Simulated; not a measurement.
Excited configurations of Ra3+: one electron is placed in a higher orbital outside [Hg] 6p4. The ground configuration is [Hg] 6p5. All-electron calculation, Dirac Kohn-Sham, BLYP, spin-unpolarised, spherical densities, finite nucleus; open shells fill j = l - 1/2 first; Fermi nuclear charge, rms radius 5.7211 fm. Program: a radial shooting solver on a logarithmic mesh with Libxc functionals. Excitation = E - E(ground); binding = E(ion) - E, where the ion is the core of charge +4; n* = 4/sqrt(2 binding) in atomic units, and the quantum defect is n - n*.

outer orbital  excitation (eV)  binding (eV)     n*  quantum defect  eigenvalue (eV)  <r> (bohr)
5f5/2                   18.800        23.487  3.044           1.956          -17.926       1.956
6d3/2                   16.926        25.361  2.930           3.070          -21.347       2.776
6f5/2                   29.787        12.499  4.173           1.827          -10.503       5.074
7p1/2                   21.978        20.308  3.274           3.726          -17.640       3.977
7d3/2                   28.821        13.465  4.021           2.979          -11.777       5.562
7f5/2                   33.847         8.439  5.079           1.921           -7.292       8.439

Estimate the row for 7s1/2.

Answer. excitation (eV) 17.841; binding (eV) 24.445; n* 2.984; quantum defect 4.016; eigenvalue (eV) -21.363; <r> (bohr) 3.517. The Delta-SCF ionisation energy is 42.286 eV (NIST Atomic Spectra Database: 41 eV, theoretical). Self-interaction in the functional shifts the binding energies and quantum defects, so they are the method's values and not measured ones. Spin polarisation and multiplet splitting are left out, so open shells lie too high by an amount that depends on their filling.

Beside tabulated values, note that spin-unpolarised runs miss the spin-polarisation part of the exchange energy of open shells.

Timing: 9 timed runs behind this took 0.19 to 0.28 s of wall time each (median 0.21 s), on one thread (processor not recorded).
